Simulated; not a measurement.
Results of a calculation; reference values are marked as such.
Lr25+, 78 electrons, occupied as [Xe] 4f14 5d10. Code: a radial shooting solver on a logarithmic mesh with Libxc functionals. Model: scalar-relativistic Kohn-Sham, r2SCAN, spin-polarised, spherical densities, finite nucleus; meta-GGA in the generalised Kohn-Sham scheme; Fermi nuclear charge, rms radius 5.95 fm (estimated from 0.836 A^(1/3) + 0.57 fm).

Unscreened Slater integrals over Kohn-Sham orbitals (cm^-1). They are taken over the spin-up orbitals.

| integral | value |
|---|---|
| F0(5d,5d) | 307620 |
| F2(5d,5d) | 163640 |
| F4(5d,5d) | 113150 |
| F0(5d,5p) | 320900 |
| F2(5d,5p) | 170010 |
| G1(5d,5p) | 214010 |
| G3(5d,5p) | 136460 |
| F0(5d,5s) | 334800 |
| G2(5d,5s) | 151780 |
| F0(5p,5p) | 336870 |
| F2(5p,5p) | 181750 |
| F0(5p,5s) | 353940 |
| G1(5p,5s) | 230620 |
| F0(5s,5s) | 375500 |

Time and hardware: the calculation behind this took 0.24 s (wall time) on one thread (processor not recorded).
